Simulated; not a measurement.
Results at the PBE0-D4/def2-TZVP geometry: size of the dipole moment (ωB97M-V/def2-TZVPP) 2.78 D; LUMO energy (B3LYP/def2-TZVPP) -1.76 eV; HOMO energy (PBE/def2-TZVPP) -5.65 eV.

Each molecule was computed in one conformer, which needn't be the lowest.

Q: Which molecule gave them?
A. `[SiH3]OCCS`
B. `ClC[SiH2][TeH]`
C. `C=C(C)C(C)=O`
D. `[BH2][GaH][CH2][SiH2]F`

A: C. The others give `[BH2][GaH][CH2][SiH2]F`: 1.70, -1.63, -6.06; `[SiH3]OCCS`: 0.96, -0.15, -5.78; `ClC[SiH2][TeH]`: 1.05, -1.01, -5.67.

B3LYP here is the variant with VWN-RPA as its local correlation; programs differ in this.

Wall time of a run on species here: PBE0-D4/def2-TZVP vibrational analysis, 4.7 min. It ran on 4 threads (processor not recorded). Development build of the program.
